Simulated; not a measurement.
Reactions of C3H6FN (`C=NC(C)F`).

Gas-phase electronic energies from the program, PBE0-D4/def2-TZVP geometries. CBS: MP2 limit from def2 TZ/QZ plus the TZ coupled-cluster correction, frozen cores. This one scheme is used for every species, atoms too. For atomizations the MP2-based limit and the directly extrapolated one differ by several kJ/mol either way, and by 10 to 25 for some Ge, Se and Sn compounds, so smaller differences from it don't rank the levels. Functionals use def2-TZVPP. Open shells (•) are unrestricted, without spin–orbit coupling. Spin–orbit coupling would lower the free atoms: a little for C, F. One conformer a species, not always the lowest.

```json
{"reaction": "`C=NC(C)F` → `C=NCF` + `[CH2]` (triplet)", "ωB97M-V (kJ/mol)": "460", "ωB97X-V (kJ/mol)": "468", "MP2/CBS(def2) (kJ/mol)": "471", "CCSD(T)/CBS(def2) (kJ/mol)": "458"}
{"reaction": "`C=NC(C)F` + H₂ → `CCF` + `C=N`", "ωB97M-V (kJ/mol)": "-34", "ωB97X-V (kJ/mol)": "-34", "MP2/CBS(def2) (kJ/mol)": "-30", "CCSD(T)/CBS(def2) (kJ/mol)": "-36"}
{"reaction": "`C=NC(C)F` + `FCCl` → `C[C@@H](F)[C@H](F)Cl` + `C=N`", "ωB97M-V (kJ/mol)": "-1", "ωB97X-V (kJ/mol)": "1", "MP2/CBS(def2) (kJ/mol)": "-1", "CCSD(T)/CBS(def2) (kJ/mol)": "-2"}
{"reaction": "`C=NC(C)F` + H₂ → `C=NCF` + CH₄", "ωB97M-V (kJ/mol)": "-47", "ωB97X-V (kJ/mol)": "-47", "MP2/CBS(def2) (kJ/mol)": "-42", "CCSD(T)/CBS(def2) (kJ/mol)": "-46"}
{"reaction": "`C=NC(C)F` + `CCCCC(C)C` → `CC(C)CCC(C)C` + `C=NCF`", "ωB97M-V (kJ/mol)": "18", "ωB97X-V (kJ/mol)": "18", "MP2/CBS(def2) (kJ/mol)": "16", "CCSD(T)/CBS(def2) (kJ/mol)": "17"}
{"reaction": "`C=NC(C)F` + H₂O → `C=NC(C)O` + H–F", "ωB97M-V (kJ/mol)": "16", "ωB97X-V (kJ/mol)": "17", "MP2/CBS(def2) (kJ/mol)": "6", "CCSD(T)/CBS(def2) (kJ/mol)": "10"}
{"reaction": "`C=NC(C)F` + H₂ → `C=NCC` + H–F", "ωB97M-V (kJ/mol)": "-57", "ωB97X-V (kJ/mol)": "-55", "MP2/CBS(def2) (kJ/mol)": "-75", "CCSD(T)/CBS(def2) (kJ/mol)": "-70"}
{"reaction": "`C=NC(C)F` → `C=NC` + `[CH]F`", "ωB97M-V (kJ/mol)": "413", "ωB97X-V (kJ/mol)": "420", "MP2/CBS(def2) (kJ/mol)": "442", "CCSD(T)/CBS(def2) (kJ/mol)": "414"}
{"reaction": "`C=NC(C)F` + `N[SiH3]` → `C=NC(F)N[SiH3]` + CH₄", "ωB97M-V (kJ/mol)": "2", "ωB97X-V (kJ/mol)": "2", "MP2/CBS(def2) (kJ/mol)": "6", "CCSD(T)/CBS(def2) (kJ/mol)": "6"}
{"reaction": "`C=NC(C)F` → 3 C• + F• + 6 H• + N•", "ωB97M-V (kJ/mol)": "4378", "ωB97X-V (kJ/mol)": "4373", "MP2/CBS(def2) (kJ/mol)": "4432", "CCSD(T)/CBS(def2) (kJ/mol)": "4355"}
```

Largest T1 diagnostic: 0.018, for `[CH]F`.

Wall-clock times of runs on species here (2 to 26 atoms): PBE0-D4/def2-TZVPP single point (19 runs), 0.05 to 7.5 s each on 2 to 6 threads, plus one NVIDIA H100 GPU for 3 of the runs; wB97X-V/def2-TZVPP single point (19 runs), 0.15 to 10 s each on 2 to 6 threads, plus one NVIDIA H100 GPU for 3 of the runs; CCSD(T)/def2-TZVPP single point (19 runs), 0.1 s to 2.9 min each on 2 to 6 threads, plus one NVIDIA H100 GPU for 3 of the runs; PBE0-D4/def2-TZVP vibrational analysis (15 runs), 0.15 s to 2.7 min each on 2 to 4 threads. They ran on various AMD EPYC, Arm Neoverse and Intel Xeon processors (where recorded). Some hosts and some GPUs were shared with other jobs. The program was a development build.
